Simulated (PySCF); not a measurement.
An unknown gives this computed stick spectrum. Theory: TDDFT wB97X-D/def2-SVPD, vertical, gas phase, core orbitals frozen in the response (PySCF). Geometries: GFN2-xTB, one conformer each.

| state | E (eV) | λ (nm) | f |
| --- | --- | --- | --- |
| S1 | 3.52 | 352.7 | 0.0003 |
| S2 | 4.59 | 270.2 | 0.390 |
| S3 | 4.80 | 258.3 | 0.0000 |
| S4 | 6.33 | 195.8 | 0.0001 |
| S5 | 6.74 | 183.8 | 0.061 |
| S6 | 6.86 | 180.8 | 0.0000 |
| S7 | 6.91 | 179.4 | 0.0025 |
| S8 | 7.21 | 172.0 | 0.070 |

Triplets computed (Tamm–Dancoff): 2.82, 3.07, 4.59 eV.

Orbital energies (eV): HOMO-3 -11.56, HOMO-2 -10.08, HOMO-1 -9.15, HOMO -8.75, LUMO -0.41, LUMO+1 2.06, LUMO+2 2.48.

Question: Which candidate is it? All have the formula C7H8O.
A. `C(C(CCC=C)=O)#C`
B. `C(#C/C=C(\C=O)C)C`
C. `C=C[C@H](C(=O)C#C)C`

Answer: B. Its S1, at 3.52 eV, is the lowest among the candidates; the nearest of the others has S1 at 3.97 eV. S1 is HOMO-1→LUMO (88%). Löwdin shares by element: HOMO carbon 76% or more (atoms not listed hold the other 24%); LUMO carbon 55% or more, oxygen 18% (atoms not listed hold the other 27%). At the same level the other candidates give, for their lowest levels:
- `C#CC(=O)[C@H](C)C=C`: 3.97 eV (f 0.005); 5.08 eV (f 0.001); 5.71 eV (f 0.054); 6.10 eV (f 0.086); 7.08 eV (f 0.004); T1 3.45 eV; HOMO -9.40, LUMO -0.14 eV
- `C#CC(=O)CCC=C`: 4.10 eV (f 0.000); 5.14 eV (f 0.000); 6.02 eV (f 0.102); 6.42 eV (f 0.002); 7.17 eV (f 0.000); T1 3.58 eV; HOMO -9.41, LUMO -0.04 eV

The values belong to the conformer `[CH3:1][C:2]#[C:3]/[CH:4]=[C:5](/[CH3:6])[CH:7]=[O:8]`: C4–C5–C7–O8 180°.

Run times: 3 timed runs behind this (TDDFT wB97X-D/def2-SVPD; inputs of 16 atoms) took 46 s to 3.4 min of wall time each, on one thread of Arm Neoverse V1 or Intel Xeon at 2.5 GHz (where recorded). Some hosts were shared, so the times are rough.
